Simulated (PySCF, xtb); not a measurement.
Sn(H)(F)2(OMe) (CH₄F₂OSn), SMILES [O]([SnH]([F])[F])C.

xtb with GFN2-xTB at its own geometry gives an orbital gap of 3.67 eV and a dipole moment of 4.73 D.

Geometry optimised at B3LYP-D3(BJ)/def2-SVP. The def2 effective core potentials stand for the cores of Sn; spin–orbit coupling is left out. Other conformers were not sampled.

Question: What does PBE0/def2-TZVP in PySCF give? (The exact figures need the calculation; the answer reports its results.)

Answer: gap 6.62 eV (levels -8.51 and -1.90 eV), dipole 2.16 D.
